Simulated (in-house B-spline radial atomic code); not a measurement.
Orbital energies and mean radii along the 56-electron series, configuration [Kr] 4d10 4f10. The effective charge is n√(-2ε), a non-relativistic measure. Computed with a B-spline radial code for spherical atoms: non-relativistic Hartree-Fock, average of the configuration, point nuclei.

For ions that NIST doesn't list, the configuration is carried over from the isoelectronic series.

This level leaves out relativity, spin-orbit splitting included, which matters for heavy ions.

| ion | Z | energy of 4f (Eh) | mean radius of 4f (bohr) | energy of 3d (Eh) | mean radius of 3d (bohr) | energy of 4d (Eh) | mean radius of 4d (bohr) | energy of 2p (Eh) | mean radius of 2p (bohr) | effective charge of 4f |
| --- | --- | --- | --- | --- | --- | --- | --- | --- | --- | --- |
| Fl58+ | 114 | -136.24 | 0.2273 | -346.8 | 0.10857 | -153.38 | 0.25183 | -1129.6 | 0.046273 | 66.027 |
| Mc59+ | 115 | ? | ? | ? | ? | ? | ? | ? | ? | ? |
| Lv60+ | 116 | -144.85 | 0.22151 | -364.58 | 0.10638 | -162.45 | 0.24586 | -1177 | 0.045435 | 68.083 |
| Ts61+ | 117 | ? | ? | ? | ? | ? | ? | ? | ? | ? |
| Og62+ | 118 | -153.72 | 0.21601 | -382.81 | 0.10428 | -171.76 | 0.24017 | -1225.39 | 0.044628 | 70.137 |

Problem. Fill in the row of Mc59+.

Solution. energy of 4f (Eh): -140.51; mean radius of 4f (bohr): 0.22437; energy of 3d (Eh): -355.63; mean radius of 3d (bohr): 0.10747; energy of 4d (Eh): -157.88; mean radius of 4d (bohr): 0.24881; energy of 2p (Eh): -1153.17; mean radius of 2p (bohr): 0.04585; effective charge of 4f: 67.056.

Problem. Fill in the row of Ts61+.

Solution. energy of 4f (Eh): -149.26; mean radius of 4f (bohr): 0.21872; energy of 3d (Eh): -373.64; mean radius of 3d (bohr): 0.10532; energy of 4d (Eh): -167.07; mean radius of 4d (bohr): 0.24298; energy of 2p (Eh): -1201.07; mean radius of 2p (bohr): 0.045028; effective charge of 4f: 69.11.

Problem. How does the screening of 4f change?

Solution. Z less the effective charge goes from 47.97 at Z = 114 to 47.86 at Z = 118.

Run times: 5 timed runs behind this took 0.07 to 0.17 s of wall time each (median 0.09 s), on one thread (processor not recorded).
